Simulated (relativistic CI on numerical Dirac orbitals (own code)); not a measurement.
**The 10-electron sequence from Th80+ to Lr93+**

Method of calculation: Dirac-Coulomb-Breit CI, orbitals from a KLI potential per configuration, QED by a radiative potential, unscaled Slater integrals (own radial code, finite nucleus).

Configuration list (outside the closed core 1s2): 2s²2p⁶, 2s²2p⁵3s, 2s²2p⁵3p, 2s²2p⁵3d, 2s2p⁶3s, 2s2p⁶3p, 2s2p⁶3d. Levels of other configurations are missing.

Energies above each ion's lowest level, in eV. Levels are followed by their leading LS label, which can pass from one level to another where the coupling changes.

| Ion | 2s²2p⁶ ¹S0 | 2s²2p⁵3s ³P°2 | 2s²2p⁵3s ¹P°1 | 2s²2p⁵3p ³P1 | 2s²2p⁵3p ³D2 |
| --- | --- | --- | --- | --- | --- |
| Th80+ | 0 | 12319 | 12330 | 12526 | 12526 |
| Pa81+ | 0 | 12586 | 12597 | 12797 | 12797 |
| Cm86+ | ? | ? | ? | ? | ? |
| Bk87+ | 0 | 14209 | 14222 | 14445 | 14444 |
| Cf88+ | 0 | 14482 | 14495 | 14722 | 14721 |
| Es89+ | 0 | 14755 | 14768 | 14999 | 14998 |
| Fm90+ | 0 | 15028 | 15042 | 15276 | 15275 |
| Md91+ | 0 | 15301 | 15315 | 15553 | 15552 |
| No92+ | 0 | 15574 | 15588 | 15830 | 15829 |
| Lr93+ | 0 | 15846 | 15861 | 16106 | 16105 |

Q: Fill in the row of Cm86+.

A: 2s²2p⁶ ¹S0 0, 2s²2p⁵3s ³P°2 13937, 2s²2p⁵3s ¹P°1 13949, 2s²2p⁵3p ³P1 14168, 2s²2p⁵3p ³D2 14168 (eV).

The lowest level keeps the configuration 2s²2p⁶ and J = 0 throughout.

Between Z = 100 and 103 the energy of 2s²2p⁵3s ³P°2 follows a local power law Z^1.8. For orientation: electrostatic splittings inside a shell grow about linearly with the screened charge, excitations that change n as its square, and fine structure as its fourth power; written in Z itself the exponents are larger, since the screened charge grows faster in proportion.

Timing: 10 timed runs behind this took 0.2 to 0.27 s of wall time each (median 0.2 s), on one thread (processor not recorded).
